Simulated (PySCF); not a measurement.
**Ionisation energy of U⁵⁰⁺ by level of theory**

U⁵⁰⁺ [Kr] 4d6 (5D) → U⁵¹⁺ [Kr] 4d5 (6S), as a difference of total energies. Computed with PySCF 2.14 in an even-tempered Gaussian basis (17 s from 6.6 bohr⁻², ratio 2.5; 12 p from 8.6 bohr⁻², ratio 2.5; 8 d from 8.6 bohr⁻², ratio 2.5; 4 f from 39 bohr⁻², ratio 2.7; 3 g from 58 bohr⁻², ratio 2.7), with the non-relativistic Hamiltonian (point nucleus). Correlated levels: outer shells: [Ar] 3d10 frozen; virtual orbitals above 40 to 60 times the deepest correlated orbital energy dropped. The calculations carry no spin-orbit coupling.

```csv
method,ionisation energy (eV)
UHF,2867.7
LDA,2871.8
PBE,2871.8
PBE0,2871.4
r2SCAN,2870.5
B97-3,2871.8
PW91,2872.3
MP2 (outer shells),2867.9
SCS-MP2 (outer shells),2868.1
```

Spin-orbit coupling is strong in these open shells (close to jj coupling). The scalar numbers leave it out and a first-order estimate fails, so it can dominate the gap to the real levels.

All relativistic terms are absent from these numbers, so their closeness to the reference says little about the methods.

For comparison: 2867 ± 4 eV (theoretical estimate listed by NIST; NIST Atomic Spectra Database, ionization energies).
